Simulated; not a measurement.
The gradient vanishes at this geometry of [NH3(SiH3)]+ (point group C3v).

```xyz
8

N      0.0000     0.9269     0.1513
H      0.8270     1.3849    -0.2578
H      0.0000     1.1542     1.1559
H     -0.8270     1.3849    -0.2578
Si     0.0000    -0.9760    -0.1592
H      0.0000    -1.5245     1.2163
H     -1.2522    -1.1752    -0.9243
H      1.2522    -1.1752    -0.9243
```
Charge +1, spin multiplicity 1.

Problem. A frequency calculation with PBE/def2-TZVP, restricted as run follows. What does it show?

Solution. First-order saddle, 163i cm⁻¹. Modes (cm⁻¹): 163i, 559, 581, 581, 843, 843 (the lowest ones). The lowest imaginary mode is a torsion about the N–Si bond: it moves the hydrogens on N (H2, H3, H4) most, and those on Si (H6, H7, H8) in the opposite sense. Stepping along it and relaxing lowers the energy by 0.99 kcal/mol: the bonds are kept, in a shape that is tetrahedral (that point against this one: another conformation, H–N–Si–H torsions 60° against 0/120°), and the point group is then C3v (minimum).
